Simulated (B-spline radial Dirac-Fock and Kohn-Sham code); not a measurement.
# Form factor and incoherent scattering function of Pr²⁺

System: Pr²⁺, [Xe] 4f3, inside a Watson sphere of charge -2 and radius 1.8 Å (a model of the Madelung potential; inside it an electron's potential energy is raised by 16.0 eV).

Input of the calculation (task.json; shells as n, l, electrons):

```json
{"items": [{
  "Z": 59,
  "q": 2,
  "cfg": [[1, 0, 2], [2, 0, 2], [2, 1, 6], [3, 0, 2], [3, 1, 6], [3, 2, 10], [4, 0, 2], [4, 1, 6], [4, 2, 10], [4, 3, 3], [5, 0, 2], [5, 1, 6]],
  "A": 141,
  "rrms": 4.8919,
  "watson": [-2, 1.8],
  "do": ["scatter"],
  "s": [0.0, 0.05, 0.1, 0.15, 0.2, 0.25, 0.3, 0.35, 0.4, 0.45, 0.5, 0.6, 0.7, 0.8, 0.9, 1.0, 1.1, 1.2, 1.4, 1.6, 1.8, 2.0, 2.5, 3.0, 3.5, 4.0, 5.0, 6.0],
  "pz": [0, 0.1, 0.2, 0.3, 0.4, 0.5, 0.6, 0.8, 1.0, 1.2, 1.4, 1.6, 1.8, 2.0, 2.5, 3.0, 4.0, 5.0, 7.0, 10.0, 15.0, 20.0, 30.0, 40.0, 60.0, 100.0],
  "hv_scatter": [1000, 2000, 8047.8, 17479.3, 20000, 30000, 50000, 500000]
}]}
```

Run with: `python xray_run.py task.json out`

These are calculated numbers from a radial B-spline solver; the model is configuration-average Dirac-Fock orbitals. f₀ is the Fourier transform of the spherical electron density, S the Waller-Hartree incoherent function, and s = sin θ/λ.

```csv
s (Å⁻¹),f₀,S
0,57.000,0.000
0.05,56.228,0.841
0.1,54.100,2.946
0.15,51.077,5.525
0.2,47.682,8.073
0.25,44.321,10.466
0.3,41.223,12.695
0.35,38.463,14.733
0.4,36.021,16.554
0.45,33.839,18.174
0.5,31.861,19.637
0.6,28.362,22.283
0.7,25.372,24.717
0.8,22.865,26.996
0.9,20.821,29.125
1,19.179,31.094
1.1,17.852,32.885
1.2,16.744,34.487
1.4,14.889,37.152
1.6,13.220,39.247
1.8,11.632,40.967
2,10.165,42.442
2.5,7.364,45.416
3,5.815,47.661
3.5,4.993,49.392
4,4.432,50.753
5,3.446,52.694
6,2.595,53.913
```

f₀ starts at the number of electrons, 57, and has fallen to half at s ≈ 0.60 Å⁻¹. The sum of ⟨r²⟩ over the electrons is 42.83 bohr².
